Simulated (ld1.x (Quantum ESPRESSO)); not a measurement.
# Building the ultrasoft potential for Cd (PBEsol, non-relativistic).

Cd, ultrasoft, made with ld1.x (Quantum ESPRESSO) 7.5 (PBEsol, non-relativistic). Core [Kr], reference 4d9 5s0 5p0 (charge +3). Waves: 5s (bound, empty): rcut 1.55, rcutus 1.75 bohr; 5s channel at 1.65 Ry: rcut 1.55, rcutus 1.75 bohr; 5p (bound, empty): rcut 1.70, rcutus 2.40 bohr; 5p channel at -1.35 Ry: rcut 1.70, rcutus 2.40 bohr; 4d (bound): rcut 1.10, rcutus 1.40 bohr; 4d channel at -1.85 Ry: rcut 1.10, rcutus 1.40 bohr. Local part: all-electron potential smoothed inside 1.55 bohr (lloc = -1). Core correction: Bessel-smoothed model core inside 1.30 bohr. Augmentation charge: built from norm-conserving waves at rcut, not smoothed further.

What the tests gave:

```json
{
  "Configuration tests": "5 of 7 tests not solved or not reliable; not counted: 4d9 5s2 5p0 (solver errors, printed error -16.5 eV); 4d10 5s2 5p0 (solver errors, printed error -14.5 eV); 4d10 5s1 5p1 (solver errors, printed error -9.2 eV); 2 more",
  "Lowest eigenvalue of the overlap operator": "-0.02 (s channel); it is negative, so in a basis up to 400 Ry S is not positive definite and the file is unfit for use"
}
```

The ghost test of this file was not conclusive. Its overlap operator is not positive definite in a basis up to 400 Ry (lowest eigenvalue s -0.02), so the file is unfit for use: the generalised eigenproblem breaks down once the basis is large enough, and its test numbers describe a broken file.

Generation and tests took about 3 s on one core of a shared server CPU.
